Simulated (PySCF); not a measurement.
Isomers of C6H15NSi2, one GFN2-xTB conformer each. Single-point energies are computed at PBE0/pcSseg-1 (PySCF, gas phase, no added dispersion term), electronic only.

```
                          SMILES  GFN2-xTB relative energy (kcal/mol)
   [SiH3]C[C@@]1(N2CC2)CC[SiH2]1                                 38.6
C/C=C/[Si@@H]1C[C@@H](C)[SiH2]N1                                  0.0
          CC(C)[SiH2]C[SiH2]CC#N                                 35.1
      CN(C)C1=C(C[SiH3])C[SiH2]1                                 34.4
          CCCN[Si@H]1C=CC[SiH2]1                                 21.9
C=C/C(C)=N/[C@@H]([SiH3])C[SiH3]                                 34.8
```

Conformers: `[SiH3:1][CH2:2][C@@:3]1([N:4]2[CH2:5][CH2:6]2)[CH2:7][CH2:8][SiH2:9]1` with Si1–C2–C3–N4 75°, C2–C3–N4–C5 52°, C3–N4–C5–C6 -115°, C2–C3–C7–C8 142°, C3–C7–C8–Si9 -16°, C7–C8–Si9–C3 13°; `[CH3:1]/[CH:2]=[CH:3]/[Si@@H:4]1[CH2:5][C@@H:6]([CH3:7])[SiH2:8][NH:9]1` with C2–C3–Si4–C5 90°, C3–Si4–C5–C6 -87°, Si4–C5–C6–C7 -165°, C5–C6–Si8–N9 30°, C6–Si8–N9–Si4 -10°; `[CH3:1][CH:2]([CH3:3])[SiH2:4][CH2:5][SiH2:6][CH2:7][C:8]#[N:9]` with C1–C2–Si4–C5 63°, C2–Si4–C5–Si6 179°, Si4–C5–Si6–C7 64°, C5–Si6–C7–C8 56°; `[CH3:1][N:2]([CH3:3])[C:4]1=[C:5]([CH2:6][SiH3:7])[CH2:8][SiH2:9]1` with C4–C5–C6–Si7 -105°; `[CH3:1][CH2:2][CH2:3][NH:4][Si@H:5]1[CH:6]=[CH:7][CH2:8][SiH2:9]1` with C1–C2–C3–N4 63°, C2–C3–N4–Si5 -145°, C3–N4–Si5–C6 176°; `[CH2:1]=[CH:2]/[C:3]([CH3:4])=[N:5]/[C@@H:6]([SiH3:7])[CH2:8][SiH3:9]` with C1–C2–C3–C4 177°, C3–N5–C6–Si7 90°, N5–C6–C8–Si9 58°.

Q: What does PBE0/pcSseg-1 give for the same structures?

A: 
| SMILES | PBE0/pcSseg-1 E (Eh) | PBE0/pcSseg-1 (kcal/mol) | GFN2-xTB (kcal/mol) | point group |
| --- | --- | --- | --- | --- |
| C/C=C/[Si@@H]1C[C@@H](C)[SiH2]N1 | -870.79533 | 0.0 | 0.0 | C1 |
| CCCN[Si@H]1C=CC[SiH2]1 | -870.75358 | 26.2 | 21.9 | C1 |
| CC(C)[SiH2]C[SiH2]CC#N | -870.75219 | 27.1 | 35.1 | C1 |
| CN(C)C1=C(C[SiH3])C[SiH2]1 | -870.69079 | 65.6 | 34.4 | C1 |
| C=C/C(C)=N/[C@@H]([SiH3])C[SiH3] | -870.68621 | 68.5 | 34.8 | C1 |
| [SiH3]C[C@@]1(N2CC2)CC[SiH2]1 | -870.66104 | 84.3 | 38.6 | C1 |

Both levels put the same isomer lowest; measured from each level's own lowest isomer, the values differ by up to 45.7 kcal/mol ([SiH3]C[C@@]1(N2CC2)CC[SiH2]1: 38.6 against 84.3). As drawn, the lowest has an N–H bond and a C=C bond outside aromatic rings, which the highest lacks; the highest has a three-membered ring and a four-membered ring, which the lowest lacks. Neighbours under 2.5 kcal/mol apart (CCCN[Si@H]1C=CC[SiH2]1 and CC(C)[SiH2]C[SiH2]CC#N) can change places with a better method, another conformer or zero-point energy.

Q: Which frontier levels, dipoles and rotational constants go with these structures?

A: 
```json
{"SMILES": "C/C=C/[Si@@H]1C[C@@H](C)[SiH2]N1", "HOMO (eV, PBE0/pcSseg-1)": "-7.02", "LUMO (eV)": "-0.07", "dipole (D)": "1.10", "A, B, C (MHz)": "1788, 653.4, 638.2"}
{"SMILES": "CCCN[Si@H]1C=CC[SiH2]1", "HOMO (eV, PBE0/pcSseg-1)": "-6.35", "LUMO (eV)": "-0.29", "dipole (D)": "1.00", "A, B, C (MHz)": "2638, 534.8, 474.6"}
{"SMILES": "CC(C)[SiH2]C[SiH2]CC#N", "HOMO (eV, PBE0/pcSseg-1)": "-8.09", "LUMO (eV)": "0.38", "dipole (D)": "3.58", "A, B, C (MHz)": "1789, 557.7, 479.4"}
{"SMILES": "CN(C)C1=C(C[SiH3])C[SiH2]1", "HOMO (eV, PBE0/pcSseg-1)": "-5.47", "LUMO (eV)": "0.24", "dipole (D)": "0.78", "A, B, C (MHz)": "1482, 840.2, 590.0"}
{"SMILES": "C=C/C(C)=N/[C@@H]([SiH3])C[SiH3]", "HOMO (eV, PBE0/pcSseg-1)": "-6.77", "LUMO (eV)": "-1.18", "dipole (D)": "1.57", "A, B, C (MHz)": "1086, 865.6, 600.0"}
{"SMILES": "[SiH3]C[C@@]1(N2CC2)CC[SiH2]1", "HOMO (eV, PBE0/pcSseg-1)": "-6.38", "LUMO (eV)": "0.26", "dipole (D)": "1.07", "A, B, C (MHz)": "1427, 1020, 768.5"}
```

Timing: 6 timed runs behind this (PBE0/pcSseg-1 NMR shielding; inputs of 24 atoms) needed 58 s to 2.8 min of wall time each (median 80 s), on one thread of various Arm Neoverse and Intel Xeon processors. The hosts were shared with other jobs, which can slow a run.
